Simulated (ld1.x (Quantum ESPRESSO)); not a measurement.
## Pseudopotential generation for Md: ultrasoft, PBE, scalar-relativistic.

ld1.x (Quantum ESPRESSO) 7.5 was run on this input:

```
&input
   title='Md', zed=101., rel=1, dft='PBE', iswitch=3,
   config='[Rn] 5f12 6d1 7s2 7p0',
   nld=4, rlderiv=2.95, eminld=-7.0, emaxld=5.0, deld=0.02
 /
 &inputp
   pseudotype=3, tm=.true., lloc=-1, rcloc=2.15,
   nlcc=.false.,
   file_pseudopw='Md.UPF', file_wfcaegen='ae.wfc', file_wfcncgen='nc.wfc', file_beta='beta', file_chi='chi', file_wfcusgen='us.wfc'
 /
8
6S  1  0   2.00   0.00  1.65  1.80  0.0
7S  2  0   2.00   0.00  1.65  1.80  0.0
6P  2  1   6.00   0.00  2.25  2.60  0.0
7P  3  1   0.00   0.00  2.25  2.60  0.0
6D  3  2   1.00   0.00  1.95  2.70  0.0
6D  3  2   0.00   1.20  1.95  2.70  0.0
5F  4  3  12.00   0.00  1.40  1.55  0.0
5F  4  3   0.00   1.25  1.40  1.55  0.0
 &test
   configts(1)='5f12 6s2 6p6 6d1 7s2 7p0'
 /
```

Command:

```bash
ld1.x < Md.in > Md.out
```

The program printed (shortened: banner, matrices, multipoles, cross overlaps and the repeated all-electron block are left out):

```
Program LD1 v.7.5
     --------------------------- All-electron run ----------------------------

     Md
     scalar relativistic calculation

     atomic number is101.00
     dft =PBE   lsd =0 sic =0 latt =0  beta=0.20 tr2=1.0E-14
     Exchange-correlation= PBE
                           (   1   4   3   4   0   0   0)
     mesh =1299 r(mesh) = 100.47204 a.u. xmin = -7.00 dx = 0.01250
     1 Ry =  13.60569312 eV, c = 137.03599908

     n l     nl                  e(Ry)          e(Ha)          e(eV)
     1 0     1S 1( 2.00)    -10782.1380     -5391.0690   -146698.4614
     2 0     2S 1( 2.00)     -2092.2382     -1046.1191    -28466.3512
     2 1     2P 1( 6.00)     -1668.4543      -834.2271    -22700.4768
     3 0     3S 1( 2.00)      -543.6215      -271.8108     -7396.3478
     3 1     3P 1( 6.00)      -428.6174      -214.3087     -5831.6369
     4 0     4S 1( 2.00)      -145.9237       -72.9618     -1985.3930
     4 1     4P 1( 6.00)      -108.5773       -54.2887     -1477.2700
     3 2     3D 1(10.00)      -344.1108      -172.0554     -4681.8665
     5 0     5S 1( 2.00)       -33.9255       -16.9627      -461.5797
     5 1     5P 1( 6.00)       -21.9281       -10.9641      -298.3474
     4 2     4D 1(10.00)       -76.3717       -38.1858     -1039.0894
     6 0     6S 1( 2.00)        -4.8872        -2.4436       -66.4938
     5 2     5D 1(10.00)       -10.8387        -5.4194      -147.4685
     4 3     4F 1(14.00)       -44.0132       -22.0066      -598.8301
     6 1     6P 1( 6.00)        -2.1115        -1.0558       -28.7288
     5 3     5F 1(12.00)        -0.7649        -0.3825       -10.4071
     6 2     6D 1( 1.00)        -0.1102        -0.0551        -1.5000
     7 0     7S 1( 2.00)        -0.3657        -0.1828        -4.9756
     7 1     7P 1( 0.00)        -0.0811        -0.0406        -1.1037

     final scf error:  1.7E-15 reached in  33 iterations

     Etot =  -71307.485177 Ry,  -35653.742588 Ha, -970187.760684 eV

     Ekin =   88188.087612 Ry,   44094.043806 Ha, 1199860.057155 eV
     Encl = -184504.787786 Ry,  -92252.393893 Ha,-2510315.522342 eV
     Eh   =   26131.529639 Ry,   13065.764820 Ha,  355537.573109 eV
     Exc  =   -1122.314642 Ry,    -561.157321 Ha,  -15269.868606 eV

     normalization and overlap integrals

     s(1S/1S) =  1.000000  <r> =   0.0118  <r2> =    0.0002  r(max) =   0.0067
     s(2S/2S) =  1.000000  <r> =   0.0494  <r2> =    0.0029  r(max) =   0.0412
     s(2P/2P) =  1.000000  <r> =   0.0475  <r2> =    0.0028  r(max) =   0.0368
     s(3S/3S) =  1.000000  <r> =   0.1278  <r2> =    0.0188  r(max) =   0.1176
     s(3P/3P) =  1.000000  <r> =   0.1346  <r2> =    0.0211  r(max) =   0.1237
     s(4S/4S) =  1.000000  <r> =   0.2743  <r2> =    0.0849  r(max) =   0.2618
     s(4P/4P) =  1.000000  <r> =   0.3003  <r2> =    0.1023  r(max) =   0.2858
     s(3D/3D) =  1.000000  <r> =   0.1231  <r2> =    0.0177  r(max) =   0.1013
     s(5S/5S) =  1.000000  <r> =   0.5550  <r2> =    0.3443  r(max) =   0.5339
     s(5P/5P) =  1.000000  <r> =   0.6317  <r2> =    0.4477  r(max) =   0.5974
     s(4D/4D) =  1.000000  <r> =   0.3102  <r2> =    0.1105  r(max) =   0.2893
     s(6S/6S) =  1.000000  <r> =   1.2155  <r2> =    1.6518  r(max) =   1.1161
     s(5D/5D) =  1.000000  <r> =   0.7279  <r2> =    0.6014  r(max) =   0.6686
     s(4F/4F) =  1.000000  <r> =   0.2995  <r2> =    0.1040  r(max) =   0.2460
     s(6P/6P) =  1.000000  <r> =   1.5536  <r2> =    2.7270  r(max) =   1.3633
     s(5F/5F) =  1.000000  <r> =   1.0467  <r2> =    1.3436  r(max) =   0.7964
     s(6D/6D) =  1.000000  <r> =   3.2706  <r2> =   13.5129  r(max) =   2.1380
     s(7S/7S) =  1.000000  <r> =   3.5695  <r2> =   14.5029  r(max) =   2.9963
     s(7P/7P) =  1.000000  <r> =   5.8797  <r2> =   40.3031  r(max) =   4.6408

     ------------------------ End of All-electron run ------------------------

     --------------------- Generating US pseudopotential ---------------------

      Generating local potential from pseudized AE potential:
      Matching radius rcloc =   2.1500

      Local pseudo, rcloc= 2.138 Estimated cut-off energy=     5.53 Ry

      Wfc   6S  rcut= 1.665  Using Troullier-Martins method
      Wfc-us  6S rcutus= 1.795  Estimated cut-off energy=    16.93 Ry

      Wfc   7S  rcut= 1.665  Using Troullier-Martins method
      Wfc-us  7S rcutus= 1.795  Estimated cut-off energy=    32.99 Ry

      Wfc   6P  rcut= 2.248  Using Troullier-Martins method
      Wfc-us  6P rcutus= 2.611  Estimated cut-off energy=    12.72 Ry

      Wfc   7P  rcut= 2.248  Using Troullier-Martins method
      Wfc-us  7P rcutus= 2.611  Estimated cut-off energy=    23.62 Ry

      Wfc   6D  rcut= 1.935  Using Troullier-Martins method
      Wfc-us  6D rcutus= 2.677  Estimated cut-off energy=    15.72 Ry

      Wfc   6D  rcut= 1.935  Using Troullier-Martins method
      Wfc-us  6D rcutus= 2.677  Estimated cut-off energy=    23.52 Ry

      Wfc   5F  rcut= 1.398  Using Troullier-Martins method
      Wfc-us  5F rcutus= 1.545  Estimated cut-off energy=    67.22 Ry
     Message from routine find_coeff:
     giving up minimization, the error is still 0.2744E+03

      Wfc   5F  rcut= 1.398  Using Troullier-Martins method
      Wfc-us  5F rcutus= 1.545  Estimated cut-off energy=   106.11 Ry

     ------------------- End of pseudopotential generation -------------------

     Computing logarithmic derivative in   2.94070
     Computing logarithmic derivative in   2.94070
     Computing the partial wave expansion
     R is outside the sphere for l=    0 j= 0.00
     R is outside the sphere for l=    0 j= 0.00
     R is outside the sphere for l=    1 j= 0.00
     R is outside the sphere for l=    1 j= 0.00
     R is outside the sphere for l=    2 j= 0.00
     R is outside the sphere for l=    2 j= 0.00
     R is outside the sphere for l=    3 j= 0.00
     R is outside the sphere for l=    3 j= 0.00

     ---------------------- Testing the pseudopotential ----------------------

     Md
     scalar relativistic calculation

     atomic number is101.00   valence charge is 23.00
     dft =PBE   lsd =0 sic =0 latt =0  beta=0.20 tr2=1.0E-14
     mesh =1299 r(mesh) = 100.47204 xmin = -7.00 dx = 0.01250

     n l     nl             e AE (Ry)        e PS (Ry)    De AE-PS (Ry)
     4 3     5F   1(12.00)       -0.76491       -0.86961        0.10470  !
     1 0     6S   1( 2.00)       -4.88721       -4.99211        0.10490  !
     2 1     6P   1( 6.00)       -2.11153       -2.21499        0.10346  !
     3 2     6D   1( 1.00)       -0.11025       -0.17939        0.06915  !
     2 0     7S   1( 2.00)       -0.36570       -0.30252       -0.06318  !
     3 1     7P   1( 0.00)       -0.08112       -0.08468        0.00355

     eps = 6.0E-15  iter = 56

     Etot =  -71307.485177 Ry,  -35653.742588 Ha, -970187.760684 eV
     Etotps =  -362.838441 Ry,    -181.419221 Ha,   -4936.668482 eV

     Ekin =      97.614875 Ry,      48.807437 Ha,    1328.118028 eV
     Encl =    -775.240172 Ry,    -387.620086 Ha,  -10547.679873 eV
     Ehrt =     338.248350 Ry,     169.124175 Ha,    4602.103254 eV
     Ecxc =     -32.597308 Ry,     -16.298654 Ha,    -443.508971 eV
     Epseu=       9.135814 Ry,       4.567907 Ha,     124.299079 eV

     ---------------------- End of pseudopotential test ----------------------
```

A Bessel basis up to 400 Ry misses an occupied level by 1.56 Ry, so cutoffs and ghosts were not judged. Its overlap operator is not positive definite in a basis up to 400 Ry (lowest eigenvalue p -0.18, f -0.0039), so the file is unfit for use: the generalised eigenproblem breaks down once the basis is large enough, and its test numbers describe a broken file. The potential misses its own reference levels by up to 1.4 eV, so it is not fit for use.

Generation and configuration tests took about 5.7 s on one core of a shared server CPU.

Transferability test of the new file with ld1.x, input:

```
&input
   title='Md', zed=101., rel=1, dft='PBE', iswitch=2,
   config='[Rn] 5f12 6d1 7s2 7p0'
 /
 &test
   file_pseudo='Md.UPF', nconf=8,
   configts(1)='5f12 6s2 6p6 6d1 7s2 7p0',
   configts(2)='5f13 6s2 6p6 6d0 7s2 7p0',
   configts(3)='5f13 6s2 6p6 6d0 7s1 7p0',
   configts(4)='5f13 6s2 6p6 6d0 7s0 7p0',
   configts(5)='5f13 6s2 6p6 6d1 7s0 7p0',
   configts(6)='5f12 6s2 6p6 6d1 7s1 7p0',
   configts(7)='5f12 6s2 6p6 6d0 7s2 7p0',
   configts(8)='5f13 6s2 6p6 6d1 7s1 7p0'
 /
```

```bash
ld1.x < Md.test.in > Md.test.out
```

Pseudopotential blocks of its output, shortened (energy terms left out; the distinct warnings before each block abridged to one line each):

```
     ---------------------- Testing the pseudopotential ----------------------

     n l     nl             e AE (Ry)        e PS (Ry)    De AE-PS (Ry)
     4 3     5F   1(12.00)       -0.76491       -0.86961        0.10470  !
     1 0     6S   1( 2.00)       -4.88721       -4.99211        0.10490  !
     2 1     6P   1( 6.00)       -2.11153       -2.21499        0.10346  !
     3 2     6D   1( 1.00)       -0.11025       -0.17939        0.06915  !
     2 0     7S   1( 2.00)       -0.36570       -0.30252       -0.06318  !
     3 1     7P   1( 0.00)       -0.08112       -0.08468        0.00355

     eps = 9.8E-15  iter = 55

     Etot =  -71307.485177 Ry,  -35653.742588 Ha, -970187.760684 eV
     Etotps =  -362.838441 Ry,    -181.419220 Ha,   -4936.668476 eV

     ---------------------- End of pseudopotential test ----------------------

          Warning: n=1, l=0 expected 0 nodes, found 1
     ---------------------- Testing the pseudopotential ----------------------

     n l     nl             e AE (Ry)        e PS (Ry)    De AE-PS (Ry)
     4 3     5F   1(13.00)       -0.39584       -0.51172        0.11588  !
     1 0     6S   1( 2.00)       -4.55781       -4.90947        0.35166  !
     2 1     6P   1( 6.00)       -1.85631       -2.00058        0.14427  !
     3 2     6D   1( 0.00)       -0.02714       -0.03528        0.00814  !
     2 0     7S   1( 2.00)       -0.30032       -0.26489       -0.03543  !
     3 1     7P   1( 0.00)       -0.05948       -0.07733        0.01784  !

     eps = 1.7E-15  iter = 25

     Etot =  -71308.003404 Ry,  -35654.001702 Ha, -970194.811524 eV
     Etotps =  -364.107795 Ry,    -182.053898 Ha,   -4953.938925 eV
     dEtot_ae =      -0.518227 Ry
     dEtot_ps =      -1.269355 Ry,   Delta E=       0.751127 Ry

     ---------------------- End of pseudopotential test ----------------------

          ---------------------- Testing the pseudopotential ----------------------

     n l     nl             e AE (Ry)        e PS (Ry)    De AE-PS (Ry)
     4 3     5F   1(13.00)       -0.90495       -0.96420        0.05925  !
     1 0     6S   1( 2.00)       -5.07007       -5.36620        0.29614  !
     2 1     6P   1( 6.00)       -2.36702       -2.45497        0.08795  !
     3 2     6D   1( 0.00)       -0.44853       -0.49823        0.04970  !
     2 0     7S   1( 1.00)       -0.71145       -0.61976       -0.09169  !
     3 1     7P   1( 0.00)       -0.37841       -0.36783       -0.01058  !

     eps = 6.7E-15  iter = 29

     Etot =  -71307.502977 Ry,  -35653.751488 Ha, -970188.002869 eV
     Etotps =  -363.668971 Ry,    -181.834486 Ha,   -4947.968422 eV
     dEtot_ae =      -0.017800 Ry
     dEtot_ps =      -0.830531 Ry,   Delta E=       0.812730 Ry

     ---------------------- End of pseudopotential test ----------------------

          ---------------------- Testing the pseudopotential ----------------------

     n l     nl             e AE (Ry)        e PS (Ry)    De AE-PS (Ry)
     4 3     5F   1(13.00)       -1.49354       -1.48575       -0.00779  !
     1 0     6S   1( 2.00)       -5.66315       -5.89500        0.23185  !
     2 1     6P   1( 6.00)       -2.95476       -2.97796        0.02320  !
     3 2     6D   1( 0.00)       -0.95286       -0.96088        0.00802  !
     2 0     7S   1( 0.00)       -1.17314       -1.00506       -0.16808  !
     3 1     7P   1( 0.00)       -0.74001       -0.66879       -0.07122  !

     eps = 2.4E-15  iter = 24

     Etot =  -71306.563293 Ry,  -35653.281647 Ha, -970175.217824 eV
     Etotps =  -362.855225 Ry,    -181.427613 Ha,   -4936.896844 eV
     dEtot_ae =       0.921883 Ry
     dEtot_ps =      -0.016785 Ry,   Delta E=       0.938668 Ry

     ---------------------- End of pseudopotential test ----------------------

          ---------------------- Testing the pseudopotential ----------------------

     n l     nl             e AE (Ry)        e PS (Ry)    De AE-PS (Ry)
     4 3     5F   1(13.00)       -0.84649       -0.83133       -0.01516  !
     1 0     6S   1( 2.00)       -5.00771       -5.22920        0.22149  !
     2 1     6P   1( 6.00)       -2.30969       -2.32601        0.01632  !
     3 2     6D   1( 1.00)       -0.41693       -0.41883        0.00190
     2 0     7S   1( 0.00)       -0.68638       -0.56632       -0.12006  !
     3 1     7P   1( 0.00)       -0.36702       -0.33333       -0.03369  !

     eps = 2.9E-15  iter = 28

     Etot =  -71307.237016 Ry,  -35653.618508 Ha, -970184.384293 eV
     Etotps =  -363.533849 Ry,    -181.766925 Ha,   -4946.129992 eV
     dEtot_ae =       0.248160 Ry
     dEtot_ps =      -0.695409 Ry,   Delta E=       0.943569 Ry

     ---------------------- End of pseudopotential test ----------------------

          ---------------------- Testing the pseudopotential ----------------------

     n l     nl             e AE (Ry)        e PS (Ry)    De AE-PS (Ry)
     4 3     5F   1(12.00)       -1.26064       -1.31078        0.05014  !
     1 0     6S   1( 2.00)       -5.38368       -5.43560        0.05191  !
     2 1     6P   1( 6.00)       -2.60738       -2.66221        0.05483  !
     3 2     6D   1( 1.00)       -0.55208       -0.59538        0.04331  !
     2 0     7S   1( 1.00)       -0.78209       -0.66958       -0.11251  !
     3 1     7P   1( 0.00)       -0.41372       -0.38699       -0.02673  !

     eps = 1.3E-15  iter = 52

     Etot =  -71306.917182 Ry,  -35653.458591 Ha, -970180.032720 eV
     Etotps =  -362.355775 Ry,    -181.177888 Ha,   -4930.101478 eV
     dEtot_ae =       0.567995 Ry
     dEtot_ps =       0.482665 Ry,   Delta E=       0.085329 Ry

     ---------------------- End of pseudopotential test ----------------------

          ---------------------- Testing the pseudopotential ----------------------

     n l     nl             e AE (Ry)        e PS (Ry)    De AE-PS (Ry)
     4 3     5F   1(12.00)       -1.35393       -1.49001        0.13608  !
     1 0     6S   1( 2.00)       -5.48048       -5.61767        0.13719  !
     2 1     6P   1( 6.00)       -2.69547       -2.82694        0.13147  !
     3 2     6D   1( 0.00)       -0.60696       -0.70055        0.09359  !
     2 0     7S   1( 2.00)       -0.82283       -0.73381       -0.08902  !
     3 1     7P   1( 0.00)       -0.43585       -0.42516       -0.01070  !

     eps = 6.9E-15  iter = 51

     Etot =  -71307.139983 Ry,  -35653.569991 Ha, -970183.064083 eV
     Etotps =  -362.410248 Ry,    -181.205124 Ha,   -4930.842620 eV
     dEtot_ae =       0.345194 Ry
     dEtot_ps =       0.428192 Ry,   Delta E=      -0.082999 Ry

     ---------------------- End of pseudopotential test ----------------------

          ---------------------- Testing the pseudopotential ----------------------

     n l     nl             e AE (Ry)        e PS (Ry)    De AE-PS (Ry)
     4 3     5F   1(13.00)       -0.41705       -0.44450        0.02745  !
     1 0     6S   1( 2.00)       -4.57722       -4.83915        0.26193  !
     2 1     6P   1( 6.00)       -1.87814       -1.93562        0.05749  !
     3 2     6D   1( 1.00)       -0.05012       -0.07150        0.02138  !
     2 0     7S   1( 1.00)       -0.32237       -0.24800       -0.07438  !
     3 1     7P   1( 0.00)       -0.08152       -0.07611       -0.00541  !

     eps = 5.3E-15  iter = 27

     Etot =  -71307.731319 Ry,  -35653.865660 Ha, -970191.109630 eV
     Etotps =  -363.935389 Ry,    -181.967695 Ha,   -4951.593223 eV
     dEtot_ae =      -0.246143 Ry
     dEtot_ps =      -1.096949 Ry,   Delta E=       0.850806 Ry

     ---------------------- End of pseudopotential test ----------------------
```
